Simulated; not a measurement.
Task: Method: Dirac Kohn-Sham, PBE, spin-unpolarised, spherical densities, finite nucleus; open shells fill j = l - 1/2 first; Fermi nuclear charge, rms radius of each element as measured or else 0.836 A^(1/3) + 0.57 fm; computed with a radial shooting solver on a logarithmic mesh with Libxc functionals. Each species is in its NIST ground configuration. Rank At4+, Tl4+, U4+, Th4+, Fr4+, Bi4+, Rn4+, Po4+, Pb4+, Pa4+, Ra4+, Ac4+ by mean radius of the outermost orbital (bohr), largest first.

Result: Fr4+ 2.07, At4+ 2.04, Ra4+ 2.00, Rn4+ 1.96, Bi4+ 1.95, Ac4+ 1.93, Po4+ 1.89, Th4+ 1.86, Pa4+ 1.82, U4+ 1.79, Tl4+ 1.32, Pb4+ 1.28.

Timing: 24 timed runs behind this took 0.16 to 0.21 s of wall time each (median 0.18 s), on one thread (processor not recorded).
